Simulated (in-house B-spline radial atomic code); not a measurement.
**Ionising the actinium ion Ac⁶⁹⁺ with different functionals**

Computed with a radial B-spline atomic code at the basis-set limit: scalar-relativistic (spin-free X2C) Hamiltonian, Fermi nucleus of rms radius 5.66974 fm, spin-polarised at highest spin, spherical fractional occupations for the functionals, the average over the highest-spin determinants for Hartree-Fock. The ionisation energy is the difference of two self-consistent energies, [Ar] 3d2 → [Ar] 3d1, without Breit or QED terms; ε is the level of the shell that loses the electron (its least bound occupied spin orbital). There is no spin-orbit coupling in this Hamiltonian.

Hybrids are left out here: with spherical fractional occupations of an open shell their exact exchange keeps a self-interaction that integer-occupation calculations don't have.

| method | rung | ΔSCF (eV) | -ε(3d) (eV) |
| --- | --- | --- | --- |
| Hartree-Fock | Hartree-Fock | 8209.2 | 8211.2 |
| LDA VWN5 | LDA | 8208.8 | 8122.7 |
| AM05 | GGA | 8208.4 | 8122.4 |
| revTPSS | meta-GGA | 8207.0 | 8121.5 |

Q: Among the functionals, which spreads more, the ΔSCF values or the orbital energies?

A: The ΔSCF values: ΔSCF values span about 1.8 eV and the orbital energies 1.2 eV.

Q: How do they compare with the NIST value?

A: NIST lists 8310 eV ± 50 (tabulated theory, ground level to ground level). Errors run from -103.0 to -100.8 eV. The correlated functionals all miss on the same side by more than they spread, so the cause is common to them (spin-orbit coupling, Breit-QED terms, multiplet and fine-structure energies, or a listed next ion that isn't the cheapest removal here) and closeness doesn't rank the functionals. Hartree-Fock also lacks correlation.

Timing: 4 timed runs behind this took 0.15 to 0.26 s of wall time each, on one thread (processor not recorded).
